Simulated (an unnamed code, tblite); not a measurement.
Removing and adding an electron: ZrCp2(OH)2 (C10H12O2Zr). Total charge 0; singlet. Geometry: r2SCAN-D4/def2-SVP. The unnamed code, gas phase; energy differences of separate SCF runs; the oxidised species was run as a doublet alone; the reduced species was run as a doublet alone.

Cartesian coordinates in Å:
```
Zr 0.4714 0.2029 -0.0869
C -0.8847 -1.8991 -0.5957
C 0.4751 -2.2827 -0.6840
C 1.0507 -1.6119 -1.7975
C 0.0409 -0.8225 -2.4024
C -1.1536 -0.9822 -1.6537
H -1.6031 -2.2472 0.1474
H 1.0054 -2.9431 0.0020
H 2.0943 -1.6774 -2.1061
H 0.1596 -0.1801 -3.2757
H -2.1112 -0.5042 -1.8660
C 0.0674 2.1059 1.5782
C 0.1775 0.9290 2.3600
C -0.9196 0.0853 2.0469
C -1.7269 0.7601 1.0854
C -1.1143 2.0029 0.7943
H 0.7743 2.9354 1.5522
H 0.9770 0.6933 3.0633
H -1.1185 -0.8951 2.4828
H -2.6561 0.3857 0.6545
H -1.4603 2.7392 0.0689
O 2.2437 -0.3692 0.6346
H 2.7348 0.1649 1.2696
O 0.9860 1.7583 -1.2288
H 1.4902 1.6516 -2.0436
```

In the def2 sets Zr takes a core potential; there is no spin–orbit coupling. The xTB rows come from tblite.

Question: Estimate orbital energies and vertical ionisation energies and electron affinities at: GFN1-xTB; GFN2-xTB; PBE-D4/def2-SVP; PBE0-D4/def2-SVP.

Answer: 
```json
{"level": "GFN1-xTB", "−HOMO (eV)": "10.81", "vertical IE (eV)": "13.16", "−LUMO (eV)": "8.23", "vertical EA (eV)": "5.53", "HOMO–LUMO gap (eV)": "2.59", "IE − EA (eV)": "7.64", "remarks": "–"}
{"level": "GFN2-xTB", "−HOMO (eV)": "9.75", "vertical IE (eV)": "12.19", "−LUMO (eV)": "6.83", "vertical EA (eV)": "4.02", "HOMO–LUMO gap (eV)": "2.93", "IE − EA (eV)": "8.17", "remarks": "–"}
{"level": "PBE-D4/def2-SVP", "−HOMO (eV)": "5.53", "vertical IE (eV)": "7.86", "−LUMO (eV)": "1.15", "vertical EA (eV)": "-1.08", "HOMO–LUMO gap (eV)": "4.38", "IE − EA (eV)": "8.94", "remarks": "HOMO above zero (-1 doublet)"}
{"level": "PBE0-D4/def2-SVP", "−HOMO (eV)": "6.61", "vertical IE (eV)": "8.21", "−LUMO (eV)": "0.29", "vertical EA (eV)": "-1.18", "HOMO–LUMO gap (eV)": "6.33", "IE − EA (eV)": "9.39", "remarks": "HOMO above zero (-1 doublet)"}
```

   A HOMO above zero means that the electron is unbound at that level or that self-interaction error raises the level; the energy of removing that electron tells which. Raw xTB energy differences between charge states are shifted by several eV; the methods need an empirical correction for them. Sets without diffuse functions give affinities that are too small. A negative affinity means that the extra electron isn't bound; its size then hangs on the basis.

Wall time of the runs with 25 atoms in the input: PBE-D4/def2-SVP single point in the unnamed code (3 runs), 7 to 23 s each on 4 threads; PBE0-D4/def2-SVP single point in the unnamed code (3 runs), 13 to 57 s each on 4 threads. They ran on Arm Neoverse V1. The hosts were shared with other jobs. The unnamed code was a development build.
